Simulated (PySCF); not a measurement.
Ionisation energy of Bh(62+) by level of theory

Bh(62+) [Kr] 4d9 [4d3/2^4 4d5/2^5, M_J = 5/2] → Bh(63+) [Kr] 4d8 [4d3/2^4 4d5/2^4, M_J = 4], as a difference of total energies. Calculation: PySCF 2.14, in an even-tempered Gaussian basis (16 s from 11 bohr⁻², ratio 2.8; 14 p from 15 bohr⁻², ratio 2.8; 9 d from 15 bohr⁻², ratio 2.8; 3 f from 61 bohr⁻², ratio 3); the two-component X2C-1e Hamiltonian. Correlated levels: [Ar] 3d10 frozen; the 88 highest virtual spinors dropped. "Screened" scales the spin-orbit matrix elements by Boettger's factors to mimic the two-electron term; Breit and QED terms are absent.

| method | ionisation energy (eV) |
| --- | --- |
| GHF (spin-free) | 4350.8 |
| GMP2 (spin-free) | 4351.4 |
| GHF (screened spin-orbit) | 4299.7 |
| GMP2 (screened spin-orbit) | 4300.2 |

Breit and QED terms and the two-electron picture change are absent.

The spin-free rows relax to the high-spin LS determinant and lack the spin-orbit shift.

The labels give the starting determinants; with spin-orbit coupling the two ends relaxed to ⟨J²⟩ = 8.75, ⟨L²⟩ = 6.50, ⟨S²⟩ = 1.25 and ⟨J²⟩ = 20.00, ⟨L²⟩ = 13.87, ⟨S²⟩ = 2.15.

For comparison: 4301 ± 15 eV (theoretical estimate listed by NIST; NIST Atomic Spectra Database, ionization energies).
